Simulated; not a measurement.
Results of a calculation; reference values are marked as such.
Correlation energies from several functionals, in hartree. Species: Cn [Rn] 5f14 6d10 7s2; He+ 1s1; Te+ [Kr] 4d10 5s2 5p3; Tc+ [Kr] 4d5 5s1. Level of theory: non-relativistic Kohn-Sham, exchange-only PBE, spin-polarised, spherical densities, point nucleus (a radial shooting solver on a logarithmic mesh with Libxc functionals). Every spin shell is full or empty, so the densities are truly spherical. Functionals are evaluated on that one density, not self-consistently.

functional       Cn         He+      Te+      Tc+
PW92        -12.201   -0.029346  -4.8942  -3.8786
PBE         -7.4168  -0.0060503  -2.7323  -2.1150
PBEsol      -8.2388  -0.0083185  -3.0920  -2.4059
LYP         -6.2556           0  -2.5803  -2.0299
P86         -8.2911   0.0024443  -3.0992  -2.3984
PW91        -7.9212  -0.0071825  -2.9535  -2.2929
AM05        -11.578   -0.025627  -4.5641  -3.6039
OP (B88)    -6.1719           0  -2.5010  -1.9606
TPSS        -7.4120           0  -2.7329  -2.1126
revTPSS     -7.4641           0  -2.7656  -2.1394
SCAN        -7.4727           0  -2.7291  -2.1166
r2SCAN      -7.4727           0  -2.7463  -2.1335
B95         -9.2825           0  -3.3338  -2.5549
Tao-Mo      -7.2883           0  -2.6396  -2.0325

Cost: 4 timed runs behind this took 0.09 to 0.53 s of wall time each, on one thread (processor not recorded).
